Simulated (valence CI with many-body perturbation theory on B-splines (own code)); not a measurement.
**Missing levels of Mt XXXVII**

Computed by configuration interaction combined with many-body perturbation theory (CI+MBPT): five valence electrons over a frozen Dirac-Fock core [Xe] 4f14, radial functions for each j: 7 s, 7 p, 8 d, 6 f, 4 g, 1 h, with the one-electron correlation potential Σ1 (screened to all orders), the two-electron term Σ2, the three-electron term Σ3, Breit, model QED; selected single and double excitations, second order for the rest, scaled by the run's own slope (own B-spline code, finite nucleus).

No measured spectrum was set against this ion. As an estimate, large intervals hold to a few tenths of a per cent, small ones and those within an open d or f shell to about a per cent. Excitations out of the core, of the other parity, are not computed and may begin above about 123 eV (a cautious bound); beyond it only levels of the ground parity were kept, without lifetimes.

```tsv
Level	E (eV)
(5d3/2^4 5d5/2) J=5/2	0.000
(5d3/2^3 5d5/2^2) J=5/2 [a]	28.900
(5d3/2^3 5d5/2^2) J=7/2 [a]	32.426
(5d3/2^3 5d5/2^2) J=3/2 [a]	32.912
(5d3/2^3 5d5/2^2) J=11/2	33.334
(5d3/2^3 5d5/2^2) J=9/2	34.682
(5d3/2^3 5d5/2^2) J=5/2 [b]	?
(5d3/2^3 5d5/2^2) J=1/2	36.951
(5d3/2^3 5d5/2^2) J=7/2 [b]	36.984
(5d3/2^3 5d5/2^2) J=3/2 [b]	?
(5d3/2^2 5d5/2^3) J=5/2 [a]	60.961
(5d3/2^2 5d5/2^3) J=7/2 [a]	63.770
(5d3/2^2 5d5/2^3) J=11/2	?
(5d3/2^2 5d5/2^3) J=9/2 [a]	64.734
(5d3/2^2 5d5/2^3) J=1/2 [a]	65.744
(5d3/2^2 5d5/2^3) J=13/2	66.309
(5d3/2^2 5d5/2^3) J=3/2 [a]	66.519
(5d3/2^2 5d5/2^3) J=5/2 [b]	?
(5d3/2^2 5d5/2^3) J=9/2 [b]	?
(5d3/2^2 5d5/2^3) J=7/2 [b]	?
```

Levels are named by their leading jj configuration (3d3/2^4 stands for four electrons in 3d with j = 3/2), which in mixed levels can hold well under half, so a name can repeat and another be missing. Letters in brackets count levels of one name in rising energy.

(1) The levels stand in rising order. What does the calculation give for the missing energies?

Results:

(1) (5d3/2^3 5d5/2^2) J=5/2 [b] 35.737; (5d3/2^3 5d5/2^2) J=3/2 [b] 42.451; (5d3/2^2 5d5/2^3) J=11/2 64.363; (5d3/2^2 5d5/2^3) J=5/2 [b] 66.720; (5d3/2^2 5d5/2^3) J=9/2 [b] 68.733; (5d3/2^2 5d5/2^3) J=7/2 [b] 69.257.

Timing: the calculation behind this needed 11 min on one thread of Intel Xeon at 2.3 GHz. The host was shared with other jobs, which can slow a run.
